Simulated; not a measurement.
`CB(C)CO` → `[CH2]` (triplet) + `CB(C)O`  (formal loss of a carbene)

Computed with an electronic-structure code on PBE0-D4/def2-TZVP structures; ΔE is electronic, products minus reactants. CBS: MP2 limit from def2 TZ/QZ plus the TZ coupled-cluster correction, frozen cores. This one scheme is used for every species. DFT in def2-TZVPP. Triplets are unrestricted, without spin–orbit coupling. Each species was taken in one conformer, which may not be the lowest.

```json
{"level": "ωB97M-V", "ΔE (kcal/mol)": "58.3"}
{"level": "CCSD/def2-TZVPP", "ΔE (kcal/mol)": "51.5"}
```

(1) What does CCSD(T)/CBS give? (Best estimate.)

Largest T1 diagnostic among the species: 0.011.

Answers

(1) Computed: +57.0 kcal/mol. The listed levels differ from it by 1.3, -5.5 kcal/mol.

The D4 term adds +2.5 kcal/mol with B3LYP and +1.4 kcal/mol with PBE0; it sums over pairs of atoms, weighted by their polarisabilities, and B3LYP, whose exchange is more repulsive, gets the larger term. In def2-TZVPP, CCSD(T) changes the Hartree–Fock value by +32.5 kcal/mol (the triples alone add +2.6 kcal/mol) and MP2 changes it by +34.3 kcal/mol.

B3LYP here is the variant with VWN-RPA as its local correlation; programs differ in this.

CCSD(T)/CBS has its own doubt, a few kJ/mol and more with outer-core shells, so smaller differences from it don't rank the levels.

Wall-clock times of runs on species here (3 to 14 atoms): PBE0-D4/def2-TZVPP single point (3 runs), 0.5 to 4.8 s each on 2 to 4 threads; PBE0-D4/def2-TZVP vibrational analysis (2 runs), 1.9 s to 3.3 min each on 2 threads. They ran on AMD EPYC 7R13 or Arm Neoverse N1 (where recorded). Some hosts were shared, so the times are rough. The program was a development build.
